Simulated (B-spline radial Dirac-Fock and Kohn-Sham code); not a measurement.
## Fm²⁺: non-radiative channels of the 2p3/2 vacancy

System: fermium as Fm²⁺ in the configuration [Rn] 5f12.

The computed values come from a radial atomic solver: independent-particle rates on relativistic LDA orbitals of the hole state (multipoles up to L = 3, Coulomb Auger matrix elements, transition energies from Dirac-Fock). Kinetic energies are configuration averages from the vacuum level; the two-hole energies are estimated from single-hole states.

| transition | kinetic energy (eV) | width (meV) | share (%) |
| --- | --- | --- | --- |
| L3-M1M3 | 8134.9 | 161 | 3.2 |
| L3-M2M3 | 8549.9 | 276 | 5.5 |
| L3-M3M3 | 9925.9 | 291 | 5.8 |
| L3-M3M4 | 10578.7 | 333 | 6.6 |
| L3-M3M5 | 10847.0 | 403 | 8.0 |
| L3-M4M5 | 11487.6 | 872 | 17.3 |
| L3-M5M5 | 11752.8 | 533 | 10.6 |
| L3-M4N5 | 15039.1 | 146 | 2.9 |
| L3-M5N4 | 15231.5 | 177 | 3.5 |
| L3-M5N5 | 15301.2 | 207 | 4.1 |

The listed channels hold 67 % of the non-radiative rate. Summed by principal shells, of 5.04 eV in all: LMM 61.6 %, LMN 27.8 %, LMO 5.9 %, LNN 2.9 %, LNO 1.2 %, LMP 0.4 %.
